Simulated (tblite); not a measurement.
Compound: C4HF2N2 (doublet state).
Numbering: `[F:1][c:2]1[c:3][n:4][cH:5][c:6]([F:7])[n:8]1` (hydrogens: H9 on C5)

Calculated harmonic vibrations of the isolated species, GFN2-xTB (tblite), most abundant isotopes, no scaling. Errors from tens to a few hundred cm⁻¹ against measured bands are possible. Open shells enter through the occupations alone, without spin polarisation, and single modes of such species can be off by tens of per cent.

Harmonic wavenumbers (cm⁻¹): 173.3, 231.1, 309.8, 420.9, 469.4, 516.9, 535.2, 572.0, 678.0, 691.6, 839.5, 984.6, 1015.5, 1114.8, 1229.6, 1313.3, 1398.9, 1414.0, 1481.0, 1617.2, 3099.7.

A = 4024, B = 1950, C = 1313 MHz; mass 115.011 u (most abundant isotopes); point group Cs, symmetry number 1; spin multiplicity 2.

Q: What is the zero-point energy?

A: ½Σν̃ = 10053 cm⁻¹ = 28.74 kcal/mol.

Q: Entropy at 400 K, 1 bar (ideal gas, RRHO, classical rotation)?

A: Translation 41.62, rotation 28.71, vibration 15.46, spin (R ln 2) 1.38: S = 87.2 cal/(mol K).

Q: And Cp and H(400 K) − H(0)?

A: Cp = 28.69 cal/(mol K), of which vibrations give 20.74 (their classical limit is 21 R = 41.7); H(400 K) − H(0) = 6.98 kcal/mol without the zero-point energy, 3.80 from vibrations.

Q: How do the functions run with temperature in this model?

A: 
```csv
T (K),S (cal/(mol K)),Cp (cal/(mol K)),H − H(0) (kcal/mol),G − H(0) (kcal/mol),ln q(vib)
50,55.3,8.4,0.40,-2.36,0.01
100,61.8,10.9,0.88,-5.30,0.14
298.15,79.5,23.5,4.32,-19.39,1.82
373.15,85.2,27.4,6.23,-25.57,2.68
500,94.0,32.7,10.06,-36.95,4.21
750,108.7,39.3,19.15,-62.36,7.24
1000,120.5,42.8,29.45,-91.06,10.07
```

q(vib) and H(0) count from the zero-point level.

Q: Which modes carry the vibrational entropy at 400 K?

A: 173.3 cm⁻¹: 2.96; 231.1 cm⁻¹: 2.41; 309.8 cm⁻¹: 1.87; 420.9 cm⁻¹: 1.34; 469.4 cm⁻¹: 1.17; 516.9 cm⁻¹: 1.02 cal/(mol K); the other 15 give 4.70 together.

Q: What must be added to the electronic energy to get the Gibbs energy at 400 K and 1 bar?

A: ZPE + [H(400 K) − H(0)] − T·S = 28.74 + 6.98 − 34.87 = 0.85 kcal/mol.

Hindered rotation and anharmonicity are outside this model.

The GFN2-xTB harmonic vibrations run behind this (9 atoms in its input) took 0.17 s on one thread of Arm Neoverse V2. The host was shared, so the time is rough.
